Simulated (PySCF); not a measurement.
Stepwise substitution at one centre (In CH3-SH). Gas-phase values, no solvent. One relaxed conformer stands for each flexible species; it need not be the lowest. Strings in code marks are SMILES.

Calculation: PBE0-D4/def2-TZVP in PySCF. Excitations are Tamm–Dancoff values on a coarser integration grid. The basis has no diffuse functions, so Rydberg states are missing or too high.

```csv
species,S1–T1 gap (TDA) (eV),S1 excitation (TDA) (eV),S1 oscillator strength
0 of 3 CH3 replaced by SH,0.25,4.77,0.000
1 of 3 CH3 replaced by SH (`[CH3][In]([CH3])[SH]` (C–In–S–H torsion 0°)),0.70,___,0.029
"2 of 3 CH3 replaced by SH (`[CH3][In]([SH])[SH]` (S–In–S–H torsion 180°, S–In–S–H torsion 0°))",___,4.96,0.000
```

Problem. Complete the blanks.

Solution. 
- 1 of 3 CH3 replaced by SH (`[CH3][In]([CH3])[SH]` (C–In–S–H torsion 0°)), S1 excitation (TDA) (eV): 5.19
- 2 of 3 CH3 replaced by SH (`[CH3][In]([SH])[SH]` (S–In–S–H torsion 180°, S–In–S–H torsion 0°)), S1–T1 gap (TDA) (eV): 0.33
